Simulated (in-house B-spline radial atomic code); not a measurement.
Whole-atom quantities along the 48-electron series, configuration [Kr] 4d10 4f2. Breit and QED terms are first order and not part of the total energy; the density at the nucleus is averaged over the nuclear charge. Computed with an all-electron radial atomic-structure program (B-spline basis): Dirac-Hartree-Fock, average of the configuration, finite nuclei.

For ions that NIST doesn't list, the configuration is carried over from the isoelectronic series.

| ion | Z | E/Z² (Eh) | Σ<r²> (bohr²) | n(0)/Z³ (bohr⁻³) | Lamb diamagnetic shielding (ppm) | repulsion over attraction | Breit energy (eV) | vacuum polarisation (eV) | Dirac less non-relativistic energy (Eh) |
| --- | --- | --- | --- | --- | --- | --- | --- | --- | --- |
| Np45+ | 93 | -3.1869 | 2.6667 | 7.3475 | 12925.4 | 0.088415 | 1019.08 | -231.56 | -2508.78 |
| Pu46+ | 94 | -3.2025 | 2.5835 | 7.6101 | 13157.5 | 0.087268 | 1058.86 | -246.29 | -2640 |
| Am47+ | 95 | -3.2183 | 2.5038 | 7.9989 | 13395.2 | 0.086124 | 1099.96 | -262.32 | -2777.9 |
| Cm48+ | 96 | -3.2343 | 2.4277 | 8.5025 | 13638.6 | 0.084985 | 1142.44 | -279.72 | -2922.69 |
| Bk49+ | 97 | -3.2503 | 2.3547 | 8.9597 | 13886.2 | 0.08386 | 1186.18 | -298.03 | -3073.49 |
| Cf50+ | 98 | -3.2664 | 2.2848 | 9.4179 | 14138.6 | 0.082747 | 1231.28 | -317.46 | -3230.88 |
| Es51+ | 99 | ? | ? | ? | ? | ? | ? | ? | ? |
| Fm52+ | 100 | -3.2992 | 2.1535 | 10.44 | 14660.3 | 0.080547 | 1325.8 | -360.41 | -3567.34 |
| Md53+ | 101 | -3.3159 | 2.0917 | 11.02 | 14930.3 | 0.079457 | 1375.33 | -384.19 | -3747.14 |
| No54+ | 102 | -3.3327 | 2.0324 | 11.64 | 15206.6 | 0.078375 | 1426.44 | -409.61 | -3935.03 |
| Lr55+ | 103 | -3.3497 | 1.9754 | 12.24 | 15488.9 | 0.077304 | 1479.13 | -436.53 | -4130.88 |
| Rf56+ | 104 | ? | ? | ? | ? | ? | ? | ? | ? |
| Db57+ | 105 | -3.3845 | 1.8679 | 13.698 | 16076.7 | 0.075173 | 1589.79 | -496.78 | -4550.45 |
| Sg58+ | 106 | -3.4023 | 1.8171 | 14.506 | 16382.3 | 0.074115 | 1647.84 | -530.17 | -4774.55 |
| Bh59+ | 107 | -3.4203 | 1.7682 | 15.372 | 16696.3 | 0.073063 | 1707.8 | -565.98 | -5008.8 |
| Hs60+ | 108 | -3.4387 | 1.721 | 16.332 | 17019.7 | 0.072013 | 1769.79 | -604.57 | -5253.94 |
| Mt61+ | 109 | -3.4572 | 1.6756 | 17.217 | 17350.3 | 0.070975 | 1833.7 | -645.18 | -5508.91 |
| Ds62+ | 110 | -3.4761 | 1.6317 | 18.212 | 17691.5 | 0.069939 | 1899.8 | -689.02 | -5775.85 |
| Rg63+ | 111 | -3.4953 | 1.5894 | 19.369 | 18044.5 | 0.0689 | 1968.28 | -736.67 | -6055.81 |
| Cn64+ | 112 | -3.5149 | 1.5486 | 20.555 | 18407.9 | 0.067867 | 2039.06 | -787.54 | -6348.04 |
| Fl66+ | 114 | ? | ? | ? | ? | ? | ? | ? | ? |
| Mc67+ | 115 | -3.5762 | 1.4341 | 24.763 | 19573.7 | 0.064776 | 2266.87 | -965.27 | -7308.98 |
| Lv68+ | 116 | -3.5975 | 1.3985 | 26.35 | 19989.2 | 0.06375 | 2348.33 | -1033.68 | -7659.15 |
| Ts69+ | 117 | -3.6193 | 1.364 | 28.117 | 20421.1 | 0.062722 | 2432.89 | -1107.9 | -8026.34 |
| Og70+ | 118 | -3.6416 | 1.3306 | 30.025 | 20869.3 | 0.061693 | 2520.65 | -1188.06 | -8410.9 |

Q: Fill in the row of Es51+.

A: E/Z² (Eh): -3.2828; Σ<r²> (bohr²): 2.2178; n(0)/Z³ (bohr⁻³): 9.9288; Lamb diamagnetic shielding (ppm): 14396.8; repulsion over attraction: 0.081642; Breit energy (eV): 1277.82; vacuum polarisation (eV): -338.29; Dirac less non-relativistic energy (Eh): -3395.53.

Q: Fill in the row of Rf56+.

A: E/Z² (Eh): -3.367; Σ<r²> (bohr²): 1.9206; n(0)/Z³ (bohr⁻³): 12.944; Lamb diamagnetic shielding (ppm): 15779; repulsion over attraction: 0.076235; Breit energy (eV): 1533.58; vacuum polarisation (eV): -465.62; Dirac less non-relativistic energy (Eh): -4336.04.

Q: Fill in the row of Fl66+.

A: E/Z² (Eh): -3.5553; Σ<r²> (bohr²): 1.471; n(0)/Z³ (bohr⁻³): 23.217; Lamb diamagnetic shielding (ppm): 19171.2; repulsion over attraction: 0.065807; Breit energy (eV): 2188.19; vacuum polarisation (eV): -901.3; Dirac less non-relativistic energy (Eh): -6973.65.

Q: With what power of Z does the column «Σ<r²> (bohr²)» change over this range?

A: A fit of the logarithm of its size against log Z from Z = 93 to 118 has slope -2.92. Unscreened non-relativistic hydrogenic orbitals would give -2.

Cost: 50 timed runs behind this took 0.05 to 1.9 s of wall time each (median 0.3 s), on one thread (processor not recorded).
